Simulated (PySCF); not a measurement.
Isomers of C4H9NOSi, mass 115.045 u with the commonest isotopes. Computed with wB97X-D/def2-SVPD in PySCF (dipole) on a GFN2-xTB geometry, gas phase. One conformer each, none proved a minimum here; rigid rotors.

Question: Order these by rotational constant C, largest first.
A. `[CH2:1]=[CH:2][SiH2:3][NH:4][C:5]([CH3:6])=[O:7]` with C1–C2–Si3–N4 24°, C2–Si3–N4–C5 180°, Si3–N4–C5–C6 -179°
B. `[CH2:1]=[CH:2][CH2:3][NH:4][C:5](=[O:6])[SiH3:7]` with C1–C2–C3–N4 129°, C2–C3–N4–C5 122°, C3–N4–C5–O6 1°
C. `[O:1]=[CH:2][N:3]1[CH2:4][CH2:5][CH2:6][SiH2:7]1` with O1–C2–N3–C4 179°, C2–N3–C4–C5 156°, N3–C4–C5–C6 41°, C4–C5–C6–Si7 -39°, C5–C6–Si7–N3 22°
D. `[SiH3:1][O:2][C:3]1=[N:4][CH2:5][CH2:6][CH2:7]1` with Si1–O2–C3–N4 -1°
E. `[CH2:1]=[N:2][C@H:3]1[CH2:4][CH2:5][SiH2:6][O:7]1` with C1–N2–C3–C4 -119°, N2–C3–C4–C5 87°, C3–C4–C5–Si6 33°, C4–C5–Si6–O7 -17°, C5–Si6–O7–C3 -5°

Answer: E (1697 MHz), C (1344 MHz), D (1111 MHz), A (968.2 MHz), B (818.3 MHz).

Question: Order these by dipole moment, largest first.
A. `[CH2:1]=[N:2][C@H:3]1[CH2:4][CH2:5][SiH2:6][O:7]1` with C1–N2–C3–C4 -119°, N2–C3–C4–C5 87°, C3–C4–C5–Si6 33°, C4–C5–Si6–O7 -17°, C5–Si6–O7–C3 -5°
B. `[CH2:1]=[CH:2][CH2:3][NH:4][C:5](=[O:6])[SiH3:7]` with C1–C2–C3–N4 129°, C2–C3–N4–C5 122°, C3–N4–C5–O6 1°
C. `[O:1]=[CH:2][N:3]1[CH2:4][CH2:5][CH2:6][SiH2:7]1` with O1–C2–N3–C4 179°, C2–N3–C4–C5 156°, N3–C4–C5–C6 41°, C4–C5–C6–Si7 -39°, C5–C6–Si7–N3 22°
D. `[CH2:1]=[CH:2][SiH2:3][NH:4][C:5]([CH3:6])=[O:7]` with C1–C2–Si3–N4 24°, C2–Si3–N4–C5 180°, Si3–N4–C5–C6 -179°

Answer: C (4.29 D), D (3.81 D), B (3.47 D), A (1.32 D).

Question: Order these by rotational constant A, smallest first.
A. `[CH2:1]=[CH:2][CH2:3][NH:4][C:5](=[O:6])[SiH3:7]` with C1–C2–C3–N4 129°, C2–C3–N4–C5 122°, C3–N4–C5–O6 1°
B. `[CH2:1]=[N:2][C@H:3]1[CH2:4][CH2:5][SiH2:6][O:7]1` with C1–N2–C3–C4 -119°, N2–C3–C4–C5 87°, C3–C4–C5–Si6 33°, C4–C5–Si6–O7 -17°, C5–Si6–O7–C3 -5°
C. `[O:1]=[CH:2][N:3]1[CH2:4][CH2:5][CH2:6][SiH2:7]1` with O1–C2–N3–C4 179°, C2–N3–C4–C5 156°, N3–C4–C5–C6 41°, C4–C5–C6–Si7 -39°, C5–C6–Si7–N3 22°
D. `[CH2:1]=[CH:2][SiH2:3][NH:4][C:5]([CH3:6])=[O:7]` with C1–C2–Si3–N4 24°, C2–Si3–N4–C5 180°, Si3–N4–C5–C6 -179°
E. `[SiH3:1][O:2][C:3]1=[N:4][CH2:5][CH2:6][CH2:7]1` with Si1–O2–C3–N4 -1°

Answer: B (3483 MHz), C (4106 MHz), D (4826 MHz), A (5710 MHz), E (6124 MHz).

```tsv
SMILES	point group	Ia (u·Å²)	Ib (u·Å²)	Ic (u·Å²)	κ	μa (D)	μb (D)	μc (D)
C=N[C@H]1CC[SiH2]O1	C1	145.12	247.79	297.81	-0.62	0.92	0.09	0.94
C=C[SiH2]NC(C)=O	C1	104.72	429.63	521.96	-0.89	1.43	3.51	0.37
[SiH3]OC1=NCCC1	–	82.52	387.98	454.85	-0.92	1.10	0.87	0.03
O=CN1CCC[SiH2]1	C1	123.09	274.64	376.01	-0.64	3.91	1.74	0.28
C=CCNC(=O)[SiH3]	C1	88.50	562.51	617.59	-0.97	1.33	3.13	0.72
```

Timing: 5 timed runs behind this (TDDFT wB97X-D/def2-SVPD; inputs of 16 atoms) took 40 to 94 s of wall time each (median 68 s), on one thread of various Arm Neoverse and Intel Xeon processors. The hosts were shared with other jobs, which can slow a run.
